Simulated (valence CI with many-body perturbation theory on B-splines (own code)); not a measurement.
## Rg98+: calculated level list

Computed by configuration interaction combined with many-body perturbation theory (CI+MBPT): three valence electrons over a frozen Dirac-Fock core [Ne], radial functions for each j: 11 s, 11 p, 9 d, 7 f, 5 g, 2 h, 1 i, with the one-electron correlation potential Σ1 (screened to all orders), the two-electron term Σ2, the three-electron term Σ3, Breit, model QED; selected single and double excitations, second order for the rest (own B-spline code, finite nucleus).

No measured spectrum was set against this ion. As an estimate, large intervals hold to a few tenths of a per cent, small ones and those within an open d or f shell to about a per cent. The start configuration was taken from a lighter ion of the sequence.

Levels 46 to 70 of 70, with energies above the lowest level, (3s^2 3p1/2) J=1/2. "Leading %" is the weight of the configuration and term that name the level; weights of strongly mixed levels are sums over their largest components and can fall short. In the jj column 3d3/2^4 stands for four electrons in 3d with j = 3/2.

| No. | Configuration | Term | J | E (Ry) | Leading % | Second component | g | Leading jj |
| --- | --- | --- | --- | --- | --- | --- | --- | --- |
| 46 | 3s3p3d | ⁴D° | 7/2 | 510.55 | 51 | 38 % 3s3p3d ²F° | 1.265 | 3s 3p3/2 3d5/2 (100 %) |
| 47 | 3s3p3d | ²D° | 3/2 | 511.29 | 45 | 33 % 3s3p3d ²P° | 1.112 | 3s 3p3/2 3d5/2 (99 %) |
| 48 | 3s3p3d | ²F° | 7/2 | 513.18 | 70 | 17 % 3s3p3d ⁴D° | 1.172 | 3s 3p3/2 3d5/2 (100 %) |
| 49 | 3s3p3d | ²P° | 1/2 | 514.03 | 82 | 9 % 3s3p3d ⁴D° | 0.751 | 3s 3p3/2 3d5/2 (99 %) |
| 50 | 3s3p3d | ²P° | 3/2 | 515.42 | 71 | 11 % 3s3p3d ⁴P° | 1.277 | 3s 3p3/2 3d5/2 (100 %) |
| 51 | 3s3p3d | ²D° | 5/2 | 515.64 | 61 | 22 % 3s3p3d ²F° | 1.103 | 3s 3p3/2 3d5/2 (99 %) |
| 52 | 3p3d² | ⁴G° | 5/2 | 518.98 | 49 | 38 % 3p3d² ²F° | 0.729 | 3p1/2 3d3/2^2 (100 %) |
| 53 | 3p3d² | ²P° | 1/2 | 524.85 | 51 | 35 % 3p3d² ⁴D° | 0.613 | 3p1/2 3d3/2^2 (100 %) |
| 54 | 3p3d² | ²D° | 3/2 | 525.12 | 43 | 31 % 3p3d² ⁴F° | 0.785 | 3p1/2 3d3/2^2 (100 %) |
| 55 | 3p²3d | ⁴D | 7/2 | 533.11 | 48 | 26 % 3p²3d ⁴F | 1.274 | 3p1/2 3p3/2 3d5/2 (92 %) |
| 56 | 3p²3d | ²G | 9/2 | 533.47 | 54 | 27 % 3p²3d ⁴F | 1.145 | 3p1/2 3p3/2 3d5/2 (81 %) |
| 57 | 3p²3d | ²P | 3/2 | 534.47 | 50 | 18 % 3p²3d ⁴P | 1.296 | 3p1/2 3p3/2 3d5/2 (90 %) |
| 58 | 3p²3d | ²D | 5/2 | 534.65 | 38 | 14 % 3p²3d ²F | 1.101 | 3p1/2 3p3/2 3d5/2 (80 %) |
| 59 | 3s3d² | ⁴F | 7/2 | 535.52 | 35 | 29 % 3p²3d ²F | 1.156 | 3p1/2 3p3/2 3d5/2 (52 %) |
| 60 | 3p²3d | ⁴P | 5/2 | 536.46 | 43 | 28 % 3p²3d ²F | 1.254 | 3p1/2 3p3/2 3d5/2 (88 %) |
| 61 | 3p²3d | ²P | 1/2 | 537.42 | 37 | 30 % 3p²3d ²S | 1.238 | 3p1/2 3p3/2 3d5/2 (72 %) |
| 62 | 3s3d² | ⁴F | 5/2 | 537.48 | 57 | 16 % 3s3d² ⁴P | 1.105 | 3s 3d3/2 3d5/2 (93 %) |
| 63 | 3p²3d | ²D | 3/2 | 538.18 | 44 | 16 % 3p²3d ⁴D | 0.942 | 3p1/2 3p3/2 3d5/2 (82 %) |
| 64 | 3s3d² | ⁴P | 3/2 | 538.36 | 81 | 9 % 3s3d² ²D | 1.497 | 3s 3d3/2 3d5/2 (99 %) |
| 65 | 3s3d² | ⁴F | 7/2 | 538.44 | 38 | 29 % 3s3d² ²G | 1.072 | 3s 3d3/2 3d5/2 (67 %) |
| 66 | 3s3d² | ²G | 9/2 | 540.07 | 61 | 20 % 3s3d² ⁴F | 1.136 | 3s 3d3/2 3d5/2 (81 %) |
| 67 | 3s3d² | ²G | 7/2 | 541.01 | 50 | 22 % 3s3d² ²F | 0.996 | 3s 3d3/2 3d5/2 (77 %) |
| 68 | 3s3d² | ²F | 5/2 | 541.04 | 40 | 24 % 3s3d² ⁴P | 1.119 | 3s 3d3/2 3d5/2 (75 %) |
| 69 | 3s3d² | ²P | 3/2 | 542.12 | 37 | 17 % 3s3d² ²D | 1.078 | 3s 3d3/2 3d5/2 (73 %) |
| 70 | 3s3d² | ²P | 1/2 | 543.15 | 47 | 24 % 3s3d² ⁴P | 1.257 | 3s 3d3/2 3d5/2 (71 %) |

Where two levels of one J and parity lie close, their mixing, g and order are uncertain.

Timing: the run behind this took 1.8 min on one thread of Arm Neoverse V1. The host was shared with other jobs.
